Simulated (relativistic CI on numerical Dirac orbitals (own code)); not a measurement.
Computed by Dirac-Coulomb-Breit CI, separate exchange-only KLI orbitals for each configuration, a model potential for QED, unscaled Slater integrals (own radial code, finite nucleus).

The strongest absorption lines from the ground level of an ion, among the configurations computed and to levels below about 424 eV (vacuum wavelength in nm, gf): 2.9274 (0.00029), 2.9444 (5.5e-05), 2.9491 (0.0087), 2.9576 (0.00012), 2.9728 (0.04), 2.9742 (0.00069), 2.9907 (1.1), 3.0783 (5.7e-05).

Question: Which ion is it?
A. Ds⁵⁴⁺
B. No⁴⁴⁺
C. No⁴⁸⁺
D. No⁴⁶⁺

Answer: D. No⁴⁶⁺ has 56 electrons and the ground level 4s²4p⁶4d¹⁰4f¹⁰ ⁵I8; the strongest line goes to 4s²4p⁶4d⁹4f¹¹ ⁵K°9. The pattern of lines fixes the number of electrons, and along that sequence the line energies rise steadily with the charge (about as its square where n changes within one kind of shell, about linearly where n is kept but much faster in heavy ions where fine structure, which grows about as Z⁴, sets the gap, and irregularly where shells cross), which fixes Z. Configurations outside the model, such as inner-shell arrays, can give stronger lines. At this charge energies of transitions that change n are usually good to better than 1 %, and those within a shell (Δn = 0) to a few per cent.

LS names give the leading component of a level, which can be under half, so a name can repeat, a term be missing and a line seem to break the LS rules.

Time and hardware: the calculation behind this took 2.5 s on one thread (processor not recorded).
